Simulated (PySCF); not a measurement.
This PySCF input asks for the NMR shieldings of `CC#[N+][AlH3-]`, C2H6AlN; the geometry comes from GFN2-xTB.

```python
import basis_set_exchange as bse
import numpy as np
from pyscf import gto, dft
from pyscf.prop import nmr

atoms = """
C     2.151276   -0.098929   -0.040189
C     0.743582   -0.034827    0.157612
N    -0.389481    0.017397    0.316593
Al   -2.354145    0.109472    0.589661
H     2.573841    0.904166    0.021069
H     2.362500   -0.521894   -1.022541
H     2.599900   -0.728018    0.728934
H    -2.781899   -0.561584   -0.762058
H    -2.472402    1.668392    0.716540
H    -2.424289   -0.749521    1.900615
"""
names = dict.fromkeys(["C", "N", "Al", "H"], "pcSseg-1")
basis = {el: gto.basis.parse(bse.get_basis(n, elements=[el], fmt="nwchem")) for el, n in names.items()}
mol = gto.M(atom=atoms, basis=basis, charge=0, verbose=0)
mf = dft.RKS(mol, xc="PBE0")
mf.grids.level = 2
mf.grids.alignment = dft.numint.BLKSIZE   # the property module wants whole blocks of grid points
mf.conv_tol = 1e-9
mf.kernel()

calc = nmr.RKS(mf)   # GIAO
C = mf.mo_coeff
Co = C[:, mf.mo_occ > 0]
resp = mf.gen_response(singlet=True, hermi=2)
def vind(x):   # induced exchange potential for any number of trial vectors
    d = np.einsum("pi,xij,qj->xpq", C, 2 * x.reshape(-1, C.shape[1], Co.shape[1]), Co, optimize=True)
    return np.einsum("xpq,pi,qj->xij", resp(d - d.transpose(0, 2, 1)), C, Co, optimize=True).ravel()
mo1, _ = nmr.rhf.solve_mo1(calc, with_cphf=vind)
sigma = calc.kernel(mo1)
for i, s in enumerate(sigma):   # ppm
    print("%2d %-2s %9.2f" % (i, mol.atom_pure_symbol(i), np.trace(s) / 3))
```

Question: What does it print?

Answer: 
```
 0 C     186.33
 1 C      58.75
 2 N      24.78
 3 Al    444.00
 4 H      29.34
 5 H      29.34
 6 H      29.34
 7 H      27.81
 8 H      27.81
 9 H      27.80
```

These numbers come from an equivalent density-fitted implementation of the same equations, which agrees with the script to about 0.01 ppm for H and up to a few tenths of a ppm for heavy atoms, so last digits may differ.

Size and cost of the density-fitted run: 105 basis functions, 10 s wall time on 1 thread of an x86-64 server CPU, shared host.
